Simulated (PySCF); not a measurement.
## Steps of a relaxation of [Nd(ox)]+

[Nd(ox)]+ (singlet in the valence; each metal's 4f electrons, 3 of them, lie in its core potential, out of spins and levels). PySCF 2.14.0, RKS PBE0, Nd lcecp-1-SVP with ECP49, O def2-SVP, C def2-SVP; non-relativistic Hamiltonian with scalar-relativistic core potentials where named; density fitting; no spin-orbit coupling. Origin of the start: template. Columns: position (Å) and force (eV/Å). Energies are counted from the last step; some of the 8 steps are shown. Forces carry noise of the integration grid, about 0.01 to 0.03 eV/Å.

Run from Python with OMP_NUM_THREADS=2. Where DIIS fails, smearing, a level shift and second-order steps follow.
It took 95 s on 2 threads of Arm Neoverse N1, with other jobs on the host, from the converged density of the start.

```xyz
7
step 0  E = 3.106 eV
Nd    0.0000    0.0000   -1.2534     0.00    0.00    6.62
O     1.3300    0.0000    0.8900    -0.45    0.00   -5.04
O    -1.3300    0.0000    0.8900     0.45    0.00   -5.04
C     0.7800    0.0000    2.0400     0.55    0.00    4.96
C    -0.7800    0.0000    2.0400    -0.55    0.00    4.96
O     1.3500    0.0000    3.1399    -1.17    0.00   -3.23
O    -1.3500    0.0000    3.1399     1.17    0.00   -3.23
```

```xyz
7
step 2  E = 0.157 eV
Nd    0.0000    0.0000   -0.8596     0.00    0.00   -0.27
O     1.2650    0.0000    0.7307    -0.18    0.00    1.78
O    -1.2650    0.0000    0.7307     0.18    0.00    1.78
C     0.7830    0.0000    2.0824    -0.64    0.00   -2.47
C    -0.7830    0.0000    2.0824     0.64    0.00   -2.47
O     1.4059    0.0000    3.0598     1.08    0.00    0.82
O    -1.4059    0.0000    3.0598    -1.08    0.00    0.82
```

```xyz
7
step 5  E = 0.000 eV
Nd    0.0000    0.0000   -0.8463     0.00    0.00    0.01
O     1.2554    0.0000    0.7723    -0.05    0.00    0.00
O    -1.2554    0.0000    0.7723     0.05    0.00    0.00
C     0.7835    0.0000    2.0612     0.06    0.00   -0.06
C    -0.7835    0.0000    2.0612    -0.06    0.00   -0.06
O     1.4472    0.0000    3.0327     0.00    0.00    0.05
O    -1.4472    0.0000    3.0327     0.00    0.00    0.05
```

Q: Where does the relaxation end?

A: It converges at step 7 in C2v:
```xyz
7
step 7  E = 0
Nd    0.0000    0.0000   -0.8471
O     1.2542    0.0000    0.7720
O    -1.2542    0.0000    0.7720
C     0.7846    0.0000    2.0606
C    -0.7846    0.0000    2.0606
O     1.4460    0.0000    3.0341
O    -1.4460    0.0000    3.0341
```

Q: How did the contacts change?

A: 
```json
{"contact": "Nd1–O2 (ox)", "start (Å)": "2.523", "end (Å)": "2.048"}
```


An lcecp potential fixes the number of 4f electrons, so in runs with it no electron can move into or out of that shell.
